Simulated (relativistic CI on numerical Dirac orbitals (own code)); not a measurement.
Calculated at this level of theory: Dirac-Coulomb-Breit CI, KLI orbitals optimised for each configuration, model QED, unscaled Slater integrals (own radial code, finite nucleus).

Configuration list (outside the closed core [Ar]): 3d10.4s, 3d10.4p, 3d10.4d, 3d10.4f, 3d10.5s, 3d10.5p, 3d10.5d, 3d10.5f, 3d10.5g, 3d9.4p2, 3d10.6s, 3d9.4s2, 3d8.4s.4p2, 3d10.6p, 3d9.4p.4d, 3d10.6d, 3d10.6f, 3d9.4p.4f, 3d9.4s.4p, 3d8.4s.4d2, 3d9.4d2, 3d10.7s, 3d9.4d.4f, 3d8.4s.4f2, 3d9.4s.4d, 3d9.4f2, 3d10.8s, 3d9.4s.4f, 3d8.4s2.4p, 3d9.4s.5s, 3d8.4s2.4d, 3d9.4s.5p, 3d8.4s2.4f, 3d9.4s.5d, 3d8.4s.4p.4d, 3d9.4s.5f. Levels of other configurations are missing.

At this charge energies of transitions that change n are usually good to better than 1 %, and those within a shell (Δn = 0) to a few per cent.

Outline of the computed level scheme of Th LXII. Lowest level of each configuration: 3d10.4s 2S_1/2 at 0.00 eV; 3d10.4p 2P°_1/2 at 142.45 eV; 3d10.4d 2D_3/2 at 634.52 eV; 3d10.4f 2F°_5/2 at 909.44 eV; 3d10.5s 2S_1/2 at 1715.76 eV; 3d10.5p 2P°_1/2 at 1784.65 eV; 3d10.5d 2D_3/2 at 2019.99 eV; 3d10.5f 2F°_5/2 at 2145.58 eV; 3d10.5g 2G_7/2 at 2207.68 eV.

Some strong electric-dipole decays among the lowest 16 levels: 3d10.5g 2G_9/2 → 3d10.4f 2F°_7/2 (6.8e+13 s⁻¹); 3d10.5g 2G_7/2 → 3d10.4f 2F°_5/2 (6.7e+13 s⁻¹); 3d10.5f 2F°_7/2 → 3d10.4d 2D_5/2 (3.9e+13 s⁻¹); 3d10.5f 2F°_5/2 → 3d10.4d 2D_3/2 (3.6e+13 s⁻¹); 3d10.5s 2S_1/2 → 3d10.4p 2P°_3/2 (2.4e+13 s⁻¹); 3d10.5d 2D_5/2 → 3d10.4p 2P°_3/2 (2.0e+13 s⁻¹); 3d10.5p 2P°_1/2 → 3d10.4s 2S_1/2 (1.6e+13 s⁻¹); 3d10.5p 2P°_1/2 → 3d10.4d 2D_3/2 (1.3e+13 s⁻¹).

LS names give the leading component of a level, which can be under half, so a name can repeat, a term be missing and a line seem to break the LS rules.

Cost: the run behind this took 5.1 s of wall time on one thread (processor not recorded).
